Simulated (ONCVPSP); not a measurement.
Pseudopotential generation for silicon: ONCV, PBE, scalar-relativistic.

```
Element                 : silicon (Si)
Generator               : ONCVPSP 4.0.1
Type                    : optimised norm-conserving Vanderbilt (ONCV)
Functional              : PBE
Relativity              : scalar-relativistic
Frozen core             : [Ne]
Valence charge          : 4
Reference configuration : 3s2 3p2
Partial waves           : 3s: rc 1.30 bohr, ncon 5, nbas 9, qcut 3.9 1/bohr, 2 projectors, debl 0.5 Ha; 3p: rc 1.55 bohr, ncon 5, nbas 8, qcut 5.6 1/bohr, 2 projectors, debl 3.1 Ha
Local potential         : polynomial inside 1.00 bohr (lpopt 5, dvloc0 0 Ha)
Core correction         : Teter function fitted to the true core (icmod 2), fcfact 0.45
```

All-electron outer shells of the reference configuration (PBE, scalar-relativistic, ld1.x):

```csv
shell,level (eV),outermost node (bohr),outermost maximum (bohr)
2s,-139.50,0.15,0.45
2p,-95.56,–,0.39
3s,-10.81,0.72,1.80
3p,-4.08,0.72,2.17
```

(1) Is a potential produced?

## Answers

(1) No. ONCVPSP 4.0.1 stopped with "optimize: ERROR ps0norm > uunorm, code will stop": the continuity conditions at rc already need more norm inside rc than the all-electron wave has, so norm conservation cannot be met. It happened in the s channel.

Timing: the ONCVPSP run behind this lasted 0.63 s of wall time on one thread (processor not recorded).
